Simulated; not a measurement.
Consider the ligand exchange at the Si–N bond: `[SiH3]/N=C\S` + `[OH][Ga]([OH])[Br]` → `[OH][Ga]([Br])[O][SiH3]` + `N=CS`.

Isolated molecules relaxed with PBE0-D4/def2-TZVP; ΔE leaves out vibrations. CBS: MP2 limit from def2 TZ/QZ plus the TZ coupled-cluster correction, frozen cores. This one scheme is used for every species. DFT in def2-TZVPP. B3LYP here is the variant with VWN-RPA as its local correlation; programs differ in this. For Br, Ga outer-core shells are correlated without core-valence functions, which leaves a few kJ/mol of doubt a bond. Scalar relativity is left out up to krypton. Each species was taken in one conformer, which may not be the lowest.

Q: Is it downhill or uphill in electronic energy at CCSD(T)/CBS, and by how much? (Estimate.)

A: The calculation gave: Downhill: ΔE = -61.5 kJ/mol.

Q: What do these levels give: PBE-D4, PBE0-D4, B3LYP-D4, ωB97M-V, B2PLYP, PBE, HF/def2-TZVPP, SCS-MP2/def2-TZVPP, CCSD/def2-TZVPP, MP2/def2-QZVPP, HF/CBS(def2), CCSD/CBS(def2)? (An estimate is asked.)

A: the program gave: PBE-D4 -44.9, PBE0-D4 -53.4, B3LYP-D4 -56.9, ωB97M-V -61.6, B2PLYP -60.0, PBE -45.6, HF/def2-TZVPP -80.0, SCS-MP2/def2-TZVPP -66.0, CCSD/def2-TZVPP -68.1, MP2/def2-QZVPP -59.9, HF/CBS(def2) -81.0, CCSD/CBS(def2) -65.5 kJ/mol.

Largest T1 diagnostic among the species: 0.015.

From PBE to PBE0 (25 % exact exchange), in def2-TZVPP and without D4, ΔE moves by −8.3 kJ/mol. In def2-TZVPP, CCSD(T) changes the Hartree–Fock value by +15.8 kJ/mol (the triples alone add +3.9 kJ/mol) and MP2 changes it by +18.9 kJ/mol.

Wall times of runs on species here (6 to 9 atoms): PBE-D4/def2-TZVPP single point (4 runs), 0.7 to 4.4 s each on 2 to 4 threads; PBE0-D4/def2-TZVP vibrational analysis (3 runs), 27 s to 1.9 min each on 2 to 4 threads, plus one NVIDIA H100 GPU for one of the runs. They ran on various AMD EPYC and Arm Neoverse processors. The hosts and some GPUs were shared, and the program was a development build.
